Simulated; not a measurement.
The numbers below are computed, except where a source is named.
Dy4+, configuration [Xe] 4f8.

Level of theory: Dirac Kohn-Sham, BLYP, spin-unpolarised, spherical densities, point nucleus; open shells are shared between the two j in proportion to 2j + 1 (a radial shooting solver on a logarithmic mesh with Libxc functionals).

Energy parts (hartree):
| part | energy |
|---|---|
| total | -12165.8504 |
| kinetic | 13349.0444 |
| electron-nucleus | -29880.0954 |
| Hartree | 4628.6272 |
| exchange-correlation | -263.4266 |

Orbitals (lengths in bohr, moments of r in powers of bohr):
orbital,occ.,eigenvalue (hartree),<1/r>,small-component weight
1s1/2,2,-1972.042,74.60,6.08e-02
2s1/2,2,-329.8821,17.87,1.35e-02
2p1/2,2,-313.8171,17.84,1.35e-02
2p3/2,4,-284.4018,15.62,1.25e-02
3s1/2,2,-75.02381,6.525,4.31e-03
3p1/2,2,-68.02109,6.440,4.25e-03
3p3/2,4,-61.91457,5.875,3.96e-03
3d3/2,4,-49.88212,5.757,3.84e-03
3d5/2,6,-48.54918,5.618,3.75e-03
4s1/2,2,-16.43856,2.736,1.39e-03
4p1/2,2,-13.67382,2.629,1.31e-03
4p3/2,4,-12.29620,2.436,1.20e-03
4d3/2,4,-7.73999,2.221,1.03e-03
4d5/2,6,-7.48850,2.174,1.00e-03
4f5/2,3.42857,-2.03292,1.688,6.41e-04
4f7/2,4.57143,-1.99563,1.669,6.30e-04
5s1/2,2,-3.48648,1.074,3.13e-04
5p1/2,2,-2.68728,0.9647,2.58e-04
5p3/2,4,-2.47866,0.9003,2.32e-04

The highest occupied level is 4f7/2 at -54.304 eV. Summed over all electrons, <r^2> = 31.22 bohr^2, which gives a Langevin (diamagnetic) susceptibility term of -24.7 x 10^-6 cm^3/mol.

Cost: the run behind this took 0.21 s on one thread (processor not recorded).
